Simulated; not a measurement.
The multiplicity was assumed; other spin states weren't computed. def2 core potentials replace the inner electrons of Pt.

Species: [Pt(mnt)2] (charge 0, multiplicity 1).

Level of theory: r2SCAN-D4/def2-SVP. No frequencies were computed at this level.

Input:
```yaml
crystal:
  periodic: [false, false, false]
  atoms:
    - { symbol: Pt, position_ang: [-0.000443, 0.000196, 0.00417] }
    - { symbol: N, position_ang: [5.583745, 0.554556, 0.438321] }
    - { symbol: C, position_ang: [4.450127, 0.656451, 0.30778] }
    - { symbol: C, position_ang: [3.051873, 0.754715, 0.153481] }
    - { symbol: S, position_ang: [2.157461, -0.691072, 0.339439] }
    - { symbol: C, position_ang: [2.4499, 1.97117, -0.134356] }
    - { symbol: S, position_ang: [0.758286, 2.136365, -0.323911] }
    - { symbol: C, position_ang: [3.219295, 3.143221, -0.285906] }
    - { symbol: N, position_ang: [3.824523, 4.107499, -0.414569] }
    - { symbol: N, position_ang: [-5.585607, -0.547472, -0.414057] }
    - { symbol: C, position_ang: [-4.451381, -0.653088, -0.291591] }
    - { symbol: C, position_ang: [-3.052412, -0.753536, -0.1449] }
    - { symbol: S, position_ang: [-2.15873, 0.693727, -0.32225] }
    - { symbol: C, position_ang: [-2.449382, -1.972572, 0.129582] }
    - { symbol: S, position_ang: [-0.757946, -2.137994, 0.320685] }
    - { symbol: C, position_ang: [-3.217594, -3.147542, 0.263649] }
    - { symbol: N, position_ang: [-3.821714, -4.114725, 0.374534] }
basis:
  gaussian: { orbitals: def2-svp }
hamiltonian:
  xc: r2scan
  dispersion: d4
relax:
  max_steps: 150
```

Output:

```
Functional definition: r2SCAN
3105 factors; their error is unknown
mean field evaluation 1: about -60783.4030 eV, gradient 1.0e2 eV
mean field evaluation 2: about -60233.3627 eV, gradient 3.7e2 eV
mean field evaluation 4: about -60805.4205 eV, gradient 5.0e1 eV
mean field evaluation 8: about -60811.3325 eV, gradient 1.5e0 eV
mean field evaluation 16: about -60811.1641 eV, gradient 1.1e-1 eV
mean field evaluation 32: about -60808.5193 eV, gradient 1.1e1 eV
mean field -60811.16415114 eV, -2234.7690632668 hartree, gradient 5.8e-5 eV, S^2 0.000000; 1 other end points of the search recorded, 0 dependent functions left out
reference -60811.16416465 eV, -2234.7690637635 hartree; 79, 79 occupied and 193, 193 virtual orbitals, 3105 factors
relax step   1: F+E_penalty+E_count = -60811.44480936 eV  Δ(F+E_penalty+E_count) = +0.000e0 eV  max|allowed force component| = 2.605e0 eV/Å  Δτ_max = 0.0000 Å  (94 SCF iters, accepted)
these checks for a lower state are left out or cut short: starts, cluster_reference, orbital_swaps, neighbouring_geometries, increment
3105 factors; their error is unknown
mean field -60811.30436372 eV, -2234.7742159843 hartree, gradient 2.4e-5 eV, S^2 0.000000; 0 other end points of the search recorded, 0 dependent functions left out
reference -60811.30437732 eV, -2234.7742164840 hartree; 79, 79 occupied and 193, 193 virtual orbitals, 3105 factors
relax step   2: F+E_penalty+E_count = -60811.58259850 eV  Δ(F+E_penalty+E_count) = -1.378e-1 eV  max|allowed force component| = 2.477e-1 eV/Å  Δτ_max = 0.0612 Å  (42 SCF iters, accepted)
these checks for a lower state are left out or cut short: starts, cluster_reference, orbital_swaps, neighbouring_geometries, increment
3105 factors; their error is unknown
mean field -60811.30822192 eV, -2234.7743577703 hartree, gradient 1.3e-5 eV, S^2 0.000000; 0 other end points of the search recorded, 0 dependent functions left out
reference -60811.30823549 eV, -2234.7743582692 hartree; 79, 79 occupied and 193, 193 virtual orbitals, 3105 factors
relax step   3: F+E_penalty+E_count = -60811.58711441 eV  Δ(F+E_penalty+E_count) = -4.516e-3 eV  max|allowed force component| = 9.004e-2 eV/Å  Δτ_max = 0.0208 Å  (42 SCF iters, accepted)
these checks for a lower state are left out or cut short: starts, cluster_reference, orbital_swaps, neighbouring_geometries, increment
3105 factors; their error is unknown
mean field -60811.30972806 eV, -2234.7744131199 hartree, gradient 2.5e-5 eV, S^2 0.000000; 0 other end points of the search recorded, 0 dependent functions left out
reference -60811.30974164 eV, -2234.7744136193 hartree; 79, 79 occupied and 193, 193 virtual orbitals, 3105 factors
relax step   4: F+E_penalty+E_count = -60811.58828776 eV  Δ(F+E_penalty+E_count) = -1.173e-3 eV  max|allowed force component| = 2.025e-2 eV/Å  Δτ_max = 0.0084 Å  (43 SCF iters, accepted)
these checks for a lower state are left out or cut short: starts, cluster_reference, orbital_swaps, neighbouring_geometries, increment
3105 factors; their error is unknown
mean field evaluation 64: about -60811.3097 eV, gradient 5.0e-5 eV
mean field -60811.30972713 eV, -2234.7744130858 hartree, gradient 5.0e-5 eV, S^2 0.000000; 0 other end points of the search recorded, 0 dependent functions left out
reference -60811.30974072 eV, -2234.7744135852 hartree; 79, 79 occupied and 193, 193 virtual orbitals, 3105 factors
relax step   5: F+E_penalty+E_count = -60811.58829889 eV  Δ(F+E_penalty+E_count) = -1.113e-5 eV  max|allowed force component| = 1.569e-2 eV/Å  Δτ_max = 0.0004 Å  (29 SCF iters, accepted)
these checks for a lower state are left out or cut short: starts, cluster_reference, orbital_swaps, neighbouring_geometries, increment
3105 factors; their error is unknown
mean field -60811.30978783 eV, -2234.7744153163 hartree, gradient 2.5e-5 eV, S^2 0.000000; 0 other end points of the search recorded, 0 dependent functions left out
reference -60811.30980141 eV, -2234.7744158157 hartree; 79, 79 occupied and 193, 193 virtual orbitals, 3105 factors
relax step   6: F+E_penalty+E_count = -60811.58836697 eV  Δ(F+E_penalty+E_count) = -6.809e-5 eV  max|allowed force component| = 2.796e-3 eV/Å  Δτ_max = 0.0067 Å  (41 SCF iters, accepted)
3105 factors; their error is unknown
mean field evaluation 96: about -60811.3098 eV, gradient 6.8e-4 eV
mean field -60811.30978783 eV, -2234.7744153164 hartree, gradient 2.6e-5 eV, S^2 0.000000; 2 other end points of the search recorded, 0 dependent functions left out
reference -60811.30980141 eV, -2234.7744158157 hartree; 79, 79 occupied and 193, 193 virtual orbitals, 3105 factors
Total energy: -60811.58838056 eV, -2234.7846534106 hartree
Atom 0 at    -0.000133     0.000225     0.001139 Å, force    -0.000076     0.000198    -0.000090 eV/Å
Atom 1 at     5.636522     0.538500     0.436489 Å, force    -0.000431     0.001135    -0.000530 eV/Å
Atom 2 at     4.482338     0.646597     0.306464 Å, force    -0.001323    -0.002264    -0.000022 eV/Å
Atom 3 at     3.073424     0.754111     0.152587 Å, force     0.001370     0.001595    -0.000146 eV/Å
Atom 4 at     2.159995    -0.683225     0.331914 Å, force     0.000799    -0.000548     0.000051 eV/Å
Atom 5 at     2.462379     1.989128    -0.134053 Å, force     0.002426     0.000294     0.000126 eV/Å
Atom 6 at     0.766284     2.133722    -0.320632 Å, force     0.000242     0.000706    -0.000064 eV/Å
Atom 7 at     3.231197     3.175421    -0.282057 Å, force    -0.002796     0.000468    -0.000036 eV/Å
Atom 8 at     3.845095     4.159364    -0.407430 Å, force     0.000680    -0.001004     0.000706 eV/Å
Atom 9 at    -5.637146    -0.537269    -0.430167 Å, force     0.000444    -0.001345     0.000077 eV/Å
Atom 10 at    -4.482769    -0.645838    -0.302264 Å, force     0.001410     0.002292    -0.000598 eV/Å
Atom 11 at    -3.073665    -0.753719    -0.150382 Å, force    -0.001774    -0.001677     0.000065 eV/Å
Atom 12 at    -2.160491     0.684073    -0.327409 Å, force    -0.000592     0.000126    -0.000258 eV/Å
Atom 13 at    -2.462294    -1.989364     0.132822 Å, force    -0.002027    -0.000262    -0.000222 eV/Å
Atom 14 at    -0.766220    -2.133858     0.319663 Å, force    -0.000045    -0.000851     0.000187 eV/Å
Atom 15 at    -3.230577    -3.176565     0.276259 Å, force     0.002448    -0.000056     0.000623 eV/Å
Atom 16 at    -3.843939    -4.161402     0.397159 Å, force    -0.000755     0.001194     0.000133 eV/Å
Dipole moment:    -0.000110     0.000179     0.000903 e Å
```

Cost: very roughly 4 core-minutes.
